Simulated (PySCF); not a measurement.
Computed shifts of a molecule C2H7FOSi, PBE/pcSseg-1 (PySCF), GIAO, gas phase, equivalent atoms averaged, in ppm (number of nuclei): ²⁹Si: -20.6 (1). ¹⁹F: -185.4 (1). ¹³C: 69.7 (1), 22.5 (1). ¹H: 5.43 (1), 5.22 (1), 4.59 (1), 4.23 (1), 1.62 (3). References: ²⁹Si against TMS (σ = 335.4 ppm); ¹⁹F against CFCl3 (σ = 133.6 ppm); ¹⁷O against H2O (σ = 334.3 ppm); ¹³C against TMS (σ = 182.0 ppm); ¹H against TMS (σ = 31.49 ppm), references at their B3LYP-D3(BJ)/def2-TZVP geometries, non-relativistic. Geometry: B3LYP-D3(BJ)/def2-SVP. The values are those of a single conformer.

**Question.** Which molecule gave these data?
(A) CC[Si@@H](O)F
(B) CO[Si@H](C)F
(C) CCO[SiH2]F
(D) OC[C@H](F)[SiH3]

**Answer.** C, CCO[SiH2]F
